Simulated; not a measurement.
A set of 12 reactions (ligand exchange), with CCSD(T)/CBS values in kJ/mol:

```json
{"reaction": "`CC1=C([SiH3])[Se]1` + `O[Si]S` → `[SiH3]O[Si]S` + `CC1=C[Se]1`", "ΔE": "-60.0"}
{"reaction": "`[SiH3]B[CH2][SnH3]` + HI → `[SnH3][I]` + `CB[SiH3]`", "ΔE": "-90.8"}
{"reaction": "`C[SiH](N)S` + H–F → `C[SiH](F)S` + NH₃", "ΔE": "-87.2"}
{"reaction": "`O[SiH2][GaH][OH]` + `OCF` → `O[SiH2]OCF` + `[OH][GaH2]`", "ΔE": "-90.2"}
{"reaction": "`[SiH3][SiH2]N[SiH2]Cl` + `C1NCS1` → `[SiH3]N1CSC1` + `[SiH3]N[SiH2]Cl`", "ΔE": "-46.5"}
{"reaction": "`F[CH]([AlH2])[SiH2][SiH3]` + `[SiH3]C[SeH]` → `[SiH3]C[Se][SiH3]` + `F[CH]([AlH2])[SiH3]`", "ΔE": "-56.9"}
{"reaction": "`C[CH]([SiH3])[SnH3]` + `COB(C)O` → `COB(C)O[SiH3]` + `C[CH2][SnH3]`", "ΔE": "-85.7"}
{"reaction": "`BC(=O)CCl` + `O[SiH2][GeH3]` → `BO[SiH2][GeH3]` + `O=CCCl`", "ΔE": "-136.4"}
{"reaction": "`N[Si@H](F)O[Si@@H](N)O` + `N[SiH](O)F` → `N[Si@@H](F)O[Si@@H](N)F` + `N[SiH](O)O`", "ΔE": "6.0"}
{"reaction": "`[SnH3][CH2][SnH3]` + `N[SiH3]` → `[SiH3][NH][SnH3]` + `[CH3][SnH3]`", "ΔE": "-17.2"}
{"reaction": "`[CH3][Ti]([OH])([OH])[OH]` + H₂Se → `[OH][Ti]([OH])([OH])[SeH]` + CH₄", "ΔE": "-133.8"}
{"reaction": "`BN([SiH3])[SiH3]` + `BN` → `BN[SiH3]` + `BN[SiH3]`", "ΔE": "2.5"}
```

Calculated with an electronic-structure code (gas phase, PBE0-D4/def2-TZVP geometries, no zero-point term in ΔE). CBS: MP2 limit from def2 TZ/QZ plus the TZ coupled-cluster correction, frozen cores. This one scheme is used for every species. Functionals use def2-TZVPP. B3LYP here is the variant with VWN-RPA as its local correlation; programs differ in this. Elements past krypton have def2 core potentials. For Ga, Ge, I, Se, Sn, Ti outer-core shells are correlated without core-valence functions, which leaves a few kJ/mol of doubt a bond. Scalar relativity is left out up to krypton. Each species was taken in one conformer, which may not be the lowest. Close contacts that the SMILES don't draw, and that count in the energies: Cl···B 2.37 Å in `BC(=O)CCl`.

Question: Give the mean, mean absolute and largest difference (level minus CCSD(T)/CBS, kJ/mol) for: B3LYP-D4, ωB97X-V, ωB97M-V, B2PLYP, r2SCAN, PBE0, B3LYP, HF/def2-TZVPP, MP2/def2-TZVPP, SCS-MP2/def2-TZVPP, HF/def2-QZVPP, HF/CBS(def2), MP2/CBS(def2), CCSD/CBS(def2). (Best estimate.)

Answer: the program gave:
```json
{"level": "B3LYP-D4", "mean": "-2.1", "mean absolute": "3.1", "largest": "-6.5"}
{"level": "ωB97X-V", "mean": "-1.1", "mean absolute": "3.0", "largest": "-8.2"}
{"level": "ωB97M-V", "mean": "-0.8", "mean absolute": "1.8", "largest": "-4.1"}
{"level": "B2PLYP", "mean": "-5.1", "mean absolute": "5.1", "largest": "-11.5"}
{"level": "r2SCAN", "mean": "-0.3", "mean absolute": "5.3", "largest": "-13.0"}
{"level": "PBE0", "mean": "2.9", "mean absolute": "6.4", "largest": "13.8"}
{"level": "B3LYP", "mean": "-4.9", "mean absolute": "5.8", "largest": "-16.2"}
{"level": "HF/def2-TZVPP", "mean": "-16.8", "mean absolute": "17.7", "largest": "-42.9"}
{"level": "MP2/def2-TZVPP", "mean": "-2.0", "mean absolute": "4.7", "largest": "-13.4"}
{"level": "SCS-MP2/def2-TZVPP", "mean": "-4.5", "mean absolute": "5.1", "largest": "-12.9"}
{"level": "HF/def2-QZVPP", "mean": "-17.7", "mean absolute": "18.8", "largest": "-43.7"}
{"level": "HF/CBS(def2)", "mean": "-17.9", "mean absolute": "18.9", "largest": "-43.8"}
{"level": "MP2/CBS(def2)", "mean": "-2.2", "mean absolute": "4.0", "largest": "-10.2"}
{"level": "CCSD/CBS(def2)", "mean": "-1.7", "mean absolute": "3.2", "largest": "9.1"}
```

The largest T1 diagnostic in the set is 0.023, for `[OH][Ti]([OH])([OH])[SeH]` (customary mark 0.02).

CCSD(T)/CBS is a level of theory with its own doubt, and the functionals carry their triple-zeta basis error, so these figures describe this set and don't rank the functionals.

Wall times of runs on species here (2 to 15 atoms): PBE0-D4/def2-TZVPP single point (47 runs), 0.15 to 19 s each on 2 to 4 threads, plus one NVIDIA H100 GPU for 3 of the runs; wB97X-V/def2-TZVPP single point (47 runs), 0.4 to 36 s each on 2 to 4 threads, plus one NVIDIA H100 GPU for 3 of the runs; CCSD(T)/def2-QZVPP single point (13 runs), 0.75 s to 9 min each on 2 to 4 threads, plus one NVIDIA H100 GPU for 5 of the runs; wB97M-V/def2-TZVPP single point (47 runs), 0.55 to 44 s each on 2 to 4 threads, plus one NVIDIA H100 GPU for 3 of the runs; PBE0-D4/def2-TZVP relaxation (47 runs), 0.76 s to 2.8 min each on 2 to 4 threads, plus one NVIDIA H100 GPU for 5 of the runs; PBE0-D4/def2-TZVP vibrational analysis (36 runs), 1.2 s to 6.9 min each on 2 to 4 threads, plus one NVIDIA H100 GPU for one of the runs. They ran on various AMD EPYC, Arm Neoverse and Intel Xeon processors (where recorded). Some hosts and some GPUs were shared, so the times are rough. The program was a development build.
